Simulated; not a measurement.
# Nudged elastic band run: CH2AlNO

Input:

```yaml
crystal:
  periodic: [false, false, false]
  atoms:
    - { symbol: "N", position_ang: [1.109329, -0.892015, -1.076706] }
    - { symbol: C, position_ang: [0.363189, -0.309415, -0.27157] }
    - { symbol: O, position_ang: [0.302133, -0.539689, 1.088565] }
    - { symbol: Al, position_ang: [-0.856516, 0.706192, 0.750279] }
    - { symbol: H, position_ang: [0.969997, -0.549357, -2.016183] }
    - { symbol: H, position_ang: [-1.888133, 1.584284, 1.525616] }
basis:
  gaussian: { orbitals: "6-31G*" }
hamiltonian:
  xc: { name: BHLYP }
neb:
  order_check: false
  images: 9
  f_tol: 0.05
  max_iterations: 60
  initial_path: linear
  final_atoms:
    - { symbol: "N", position_ang: [0.77245321, -0.45268875, -1.53663426] }
    - { symbol: C, position_ang: [0.18184131, -0.07446234, -0.51193311] }
    - { symbol: O, position_ang: [0.32929225, -0.50867866, 0.81751069] }
    - { symbol: Al, position_ang: [-0.88681371, 0.72722226, 0.79524699] }
    - { symbol: H, position_ang: [1.44905261, -1.18299676, -1.32184067] }
    - { symbol: H, position_ang: [-1.84582667, 1.49160425, 1.75765137] }
```

Run as:

```bash
$ dft run input.yaml --threads 1 --pin off --max-ram 2048MiB --backend cpu --events-out ev --progress --plain --runs-dir out
```

Output, in part (warnings, iteration lines, the closing report on the highest movable image, with atoms numbered from 0):

```
NEB end point (image 0): max|allowed force component| = 1.042e-2 eV/Å (the criterion of neb.relax_end_points is 1.000e-2)
NEB end point (image 10): max|allowed force component| = 1.040e-2 eV/Å (the criterion of neb.relax_end_points is 1.000e-2)
NEB iter   1: max|band force component| = 2.469e0 eV/Å  barrier→ = 1.4036 eV  barrier← = 1.3952 eV  Δτ_max = 0.0960 Å  (312 SCF iters)
NEB iter   2: max|band force component| = 1.703e0 eV/Å  barrier→ = 1.2407 eV  barrier← = 1.2323 eV  Δτ_max = 0.1626 Å  (303 SCF iters)
NEB iter   3: max|band force component| = 1.227e0 eV/Å  barrier→ = 1.0326 eV  barrier← = 1.0241 eV  Δτ_max = 0.1089 Å  (301 SCF iters)
NEB iter   4: max|band force component| = 4.900e-1 eV/Å  barrier→ = 0.9451 eV  barrier← = 0.9367 eV  CI = image 5  Δτ_max = 0.0639 Å  (300 SCF iters)
NEB iter   5: max|band force component| = 2.628e-1 eV/Å  barrier→ = 0.9429 eV  barrier← = 0.9345 eV  CI = image 5  Δτ_max = 0.0334 Å  (303 SCF iters)
NEB iter   6: max|band force component| = 1.394e-1 eV/Å  barrier→ = 0.9343 eV  barrier← = 0.9259 eV  CI = image 5  Δτ_max = 0.0329 Å  (295 SCF iters)
NEB iter   7: max|band force component| = 1.437e-1 eV/Å  barrier→ = 0.9273 eV  barrier← = 0.9188 eV  CI = image 5  Δτ_max = 0.0282 Å  (283 SCF iters)
NEB iter   8: max|band force component| = 1.307e-1 eV/Å  barrier→ = 0.9208 eV  barrier← = 0.9123 eV  CI = image 5  Δτ_max = 0.0253 Å  (281 SCF iters)
NEB iter   9: max|band force component| = 1.150e-1 eV/Å  barrier→ = 0.9157 eV  barrier← = 0.9073 eV  CI = image 5  Δτ_max = 0.0193 Å  (281 SCF iters)
NEB iter  10: max|band force component| = 5.582e-2 eV/Å  barrier→ = 0.9129 eV  barrier← = 0.9044 eV  CI = image 5  Δτ_max = 0.0146 Å  (277 SCF iters)
NEB iter  11: max|band force component| = 5.330e-2 eV/Å  barrier→ = 0.9114 eV  barrier← = 0.9030 eV  CI = image 5  Δτ_max = 0.0107 Å  (265 SCF iters)
NEB iter  12: max|band force component| = 9.254e-2 eV/Å  barrier→ = 0.9109 eV  barrier← = 0.9025 eV  CI = image 5  Δτ_max = 0.0054 Å  (258 SCF iters)
NEB iter  13: max|band force component| = 3.187e-2 eV/Å  barrier→ = 0.9106 eV  barrier← = 0.9022 eV  CI = image 5  Δτ_max = 0.0054 Å  (233 SCF iters)
NEB iter  14: max|band force component| = 4.161e-2 eV/Å  barrier→ = 0.9104 eV  barrier← = 0.9020 eV  CI = image 5  Δτ_max = 0.0000 Å  (283 SCF iters)
Total energy: -11198.13035060 eV, -411.5237000192 hartree
Atom 0 at     0.809837    -0.727445    -1.274221 Å, force     0.011514     0.026194    -0.000183 eV/Å
Atom 1 at     0.236214    -0.206959    -0.359242 Å, force    -0.000172    -0.020815     0.006157 eV/Å
Atom 2 at     0.519908    -0.163526     0.995465 Å, force     0.001452    -0.000439    -0.003870 eV/Å
Atom 3 at    -0.971516     0.733524     0.817399 Å, force    -0.006051     0.006852    -0.003607 eV/Å
Atom 4 at     1.307500    -1.112294    -2.028508 Å, force    -0.007401    -0.011108    -0.000568 eV/Å
Atom 5 at    -1.901943     1.476699     1.849107 Å, force     0.000658    -0.000684     0.002070 eV/Å
Dipole moment:    -0.325073     0.195932    -0.157365 e Å
```

The forces met the threshold. The band force fell under the threshold earlier too, but the program's further tests of the path sent the band on. Another band between the same ends (9 images) ends at a top of the same energy, where a vibrational analysis finds 1 clearly imaginary mode.

Final band (atoms are numbered from 1 in the order of the input):

```json
{"image": "0", "path coordinate (Å)": "0.00", "energy (eV)": "0.00", "angle H5–N1–C2 (°)": "111"}
{"image": "1", "path coordinate (Å)": "0.19", "energy (eV)": "0.03", "angle H5–N1–C2 (°)": "115"}
{"image": "2", "path coordinate (Å)": "0.39", "energy (eV)": "0.14", "angle H5–N1–C2 (°)": "123"}
{"image": "3", "path coordinate (Å)": "0.58", "energy (eV)": "0.37", "angle H5–N1–C2 (°)": "136"}
{"image": "4", "path coordinate (Å)": "0.78", "energy (eV)": "0.72", "angle H5–N1–C2 (°)": "157"}
{"image": "5", "path coordinate (Å)": "0.97", "energy (eV)": "0.91", "angle H5–N1–C2 (°)": "177"}
{"image": "6", "path coordinate (Å)": "1.16", "energy (eV)": "0.75", "angle H5–N1–C2 (°)": "158"}
{"image": "7", "path coordinate (Å)": "1.34", "energy (eV)": "0.45", "angle H5–N1–C2 (°)": "140"}
{"image": "8", "path coordinate (Å)": "1.52", "energy (eV)": "0.20", "angle H5–N1–C2 (°)": "127"}
{"image": "9", "path coordinate (Å)": "1.70", "energy (eV)": "0.05", "angle H5–N1–C2 (°)": "118"}
{"image": "10", "path coordinate (Å)": "1.89", "energy (eV)": "0.01", "angle H5–N1–C2 (°)": "111"}
```

Time of the run: 3.8 min on 1 thread of Intel(R) Xeon(R) 6975P-C (Granite Rapids), with other jobs on the host, peak memory 0.14 GiB.
